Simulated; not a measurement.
The numbers below are computed, except where a source is named.
Rh, configuration [Ar] 3d10 4s2 4p5 4d9 5s1 (not the ground configuration).

Code: a radial shooting solver on a logarithmic mesh with Libxc functionals. Model: scalar-relativistic Kohn-Sham, PBE, spin-polarised, spherical densities, finite nucleus; open shells are filled with parallel spins first (spin-orbit coupling, left out, can overturn this in heavy ions); Fermi nuclear charge, rms radius 4.4945 fm.

Energy parts (eV):
part                       energy
total                 -130136.496
kinetic                134771.328
electron-nucleus      -314052.044
Hartree                 52910.570
exchange-correlation    -3766.350

Orbitals (lengths in bohr, moments of r in powers of bohr; <r^-3> diverges for s and p1/2; r(90%) holds 90 % of the orbital's charge):
| orbital | occ. | eigenvalue (eV) | r(90%) | <r^4> | <r^-3> | <r^2> |
|---|---|---|---|---|---|---|
| 1s up | 1 | -23041.63 | 0.0585 | 5.366e-06 | - | 0.001438 |
| 1s down | 1 | -23041.40 | 0.0585 | 5.366e-06 | - | 0.001438 |
| 2s up | 1 | -3342.569 | 0.219 | 0.0009692 | - | 0.02374 |
| 2s down | 1 | -3342.271 | 0.219 | 0.0009690 | - | 0.02374 |
| 2p up | 3 | -2996.053 | 0.201 | 0.0006942 | 3245 | 0.01869 |
| 2p down | 3 | -2995.720 | 0.201 | 0.0006942 | 3245 | 0.01869 |
| 3s up | 1 | -599.3065 | 0.576 | 0.04691 | - | 0.1746 |
| 3s down | 1 | -598.9896 | 0.576 | 0.04684 | - | 0.1746 |
| 3p up | 3 | -485.3526 | 0.588 | 0.05073 | 564.9 | 0.1772 |
| 3p down | 3 | -484.9941 | 0.588 | 0.05062 | 564.8 | 0.1770 |
| 3d up | 5 | -303.0836 | 0.588 | 0.05093 | 76.53 | 0.1639 |
| 3d down | 5 | -302.6619 | 0.588 | 0.05071 | 76.55 | 0.1637 |
| 4s up | 1 | -84.6393 | 1.42 | 1.763 | - | 1.081 |
| 4s down | 1 | -82.7756 | 1.42 | 1.773 | - | 1.083 |
| 4p up | 3 | -52.3868 | 1.59 | 2.795 | 89.82 | 1.326 |
| 4p down | 2 | -50.5626 | 1.60 | 2.828 | 89.61 | 1.332 |
| 4d up | 5 | -7.2897 | 2.50 | 19.37 | 6.628 | 2.932 |
| 4d down | 4 | -5.7231 | 2.56 | 22.03 | 6.454 | 3.067 |
| 5s up | 1 | -4.7211 | 4.91 | 252.2 | - | 12.08 |
| 5s down | 0 | -3.7421 | 5.07 | 288.4 | - | 12.82 |

The highest occupied level is 5s up at -4.721 eV. Spin moment in Bohr magnetons: 3. The spin density at the nucleus is 14.46 e/bohr^3 (1s -0.56, 2s -0.15, 3s 0.36, 4s -0.19, 5s 15.00). The density falls to 0.001 e/bohr^3 at r = 4.37 bohr. Summed over all electrons, <r^2> = 51.03 bohr^2, which gives a Langevin (diamagnetic) susceptibility term of -40.4 x 10^-6 cm^3/mol.

Cost: the calculation behind this took 0.31 s of wall time on one thread (processor not recorded).
